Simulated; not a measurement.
Reactions of C$_{2}$H$_{5}$BO$_{2}$, SMILES `BC(=O)CO`.

Program: an electronic-structure code. Geometries: PBE0-D4/def2-TZVP. ΔE: electronic, gas phase. CCSD(T)/CBS is the MP2 limit (def2-TZVPP, def2-QZVPP) plus CCSD(T) − MP2 in def2-TZVPP, frozen cores. This one scheme is used for every species. DFT in def2-TZVPP. For Ga outer-core shells are correlated without core-valence functions, which leaves a few kJ/mol of doubt a bond. Scalar relativity is left out up to krypton. Each species was taken in one conformer, which may not be the lowest. Close contacts that the SMILES don't draw, and that count in the energies: O···B 1.73 Å in `BC(=O)CO`; O···B 1.66 Å in `BC(=O)N=C`; S···B 2.10 Å in `BC([SiH3])=S`; O···B 1.72 Å in `BC(=O)C=S`.

```csv
reaction,MP2/CBS(def2) (eV),PBE0-D4 (eV),ωB97M-V (eV),CCSD(T)/CBS(def2) (eV)
`BC(=O)CO` + `FC1C=C1` → `BC1(F)C=C1` + `O=CCO`,-0.14,-0.06,-0.09,-0.13
`BC(=O)CO` + `C=N` → `BC(=O)N=C` + CH₃OH,0.03,-0.07,0.06,0.10
`BC(=O)CO` + `[SiH3]S` → `OCS[SiH3]` + `BC=O`,0.61,0.69,0.70,0.62
`BC(=O)CO` + `OC(O)O` → `BOC(O)O` + `O=CCO`,-1.39,-1.30,-1.35,-1.39
`BC(=O)CO` + `B1N[SiH2]1` → `BN1B[SiH2]1` + `O=CCO`,-0.90,-0.80,-0.82,-0.88
`BC(=O)CO` + `C[SiH2][SiH2]S` → `BS[SiH2][SiH2]C` + `O=CCO`,-0.98,-0.90,-0.87,-0.94
`BC(=O)CO` + `[SiH3][GaH][SH]` → `B[S][GaH][SiH3]` + `O=CCO`,-0.87,-0.78,-0.76,-0.83
`BC(=O)CO` + `NC([SiH3])=S` → `BC([SiH3])=S` + `NC(=O)CO`,-0.52,-0.45,-0.42,-0.48
`BC(=O)CO` + `C=S` → `BC(=O)C=S` + CH₃OH,0.24,0.30,0.35,0.33
`BC(=O)CO` + `BS` → `BSCO` + `BC=O`,0.53,0.62,0.63,0.55
```

Largest T1 diagnostic: 0.021, for `BC=O`.

Wall times of runs on species here (4 to 14 atoms): PBE0-D4/def2-TZVPP single point (25 runs), 0.55 to 6 s each on 2 to 4 threads; PBE0-D4/def2-TZVP vibrational analysis (22 runs), 8 s to 3.2 min each on 2 to 4 threads, plus one NVIDIA H100 GPU for one of the runs. They ran on various AMD EPYC, Arm Neoverse and Intel Xeon processors (where recorded). Some hosts and some GPUs were shared, and the program was a development build.
